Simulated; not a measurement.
Values are calculated unless marked as measured or tabulated.
Ionisation of the californium ion Cf+, [Rn] 5f10 7s1, to [Rn] 5f10 as the strength of local exchange is varied. Code: a radial shooting solver on a logarithmic mesh with Libxc functionals. Model: scalar-relativistic Kohn-Sham, Slater X-alpha exchange (alpha = 2/3 is LDA exchange), no correlation, spin-polarised, spherical densities, finite nucleus; open shells are filled with parallel spins first (spin-orbit coupling, left out, can overturn this in heavy ions); Fermi nuclear charge, rms radius 5.84 fm (estimated from 0.836 A^(1/3) + 0.57 fm).

alpha  E(Cf+) (hartree)  exchange (hartree)  IE (eV)  -e of the level emptied (eV)  <r> of it (bohr)
0.585       -32824.2396           -440.9311   11.602                    8.813 (7s)             3.646
0.619       -32850.1130           -466.9496   11.807                    9.027 (7s)             3.618
0.635       -32862.2962           -479.2084   11.905                    9.128 (7s)             3.605
0.667       -32886.6770           -503.7542   12.102                    9.334 (7s)             3.579
0.707       -32917.1801           -534.4893   12.351                    9.596 (7s)             3.547
0.973       -33120.7872           -740.3693   14.080                   11.436 (7s)             3.346
1           -33141.5279           -761.4115   14.262                   11.632 (7s)             3.327

NIST Atomic Spectra Database: 12.0 +/- 0.4 eV (semi-empirical). The Delta-SCF value meets it near alpha = 0.65. Open shells are spherical and high-spin; term and fine-structure splittings are not resolved. Spin-orbit splitting is averaged out at the scalar-relativistic level.

Cost: 14 timed runs behind this took 0.34 to 0.36 s of wall time each (median 0.35 s), on one thread (processor not recorded).
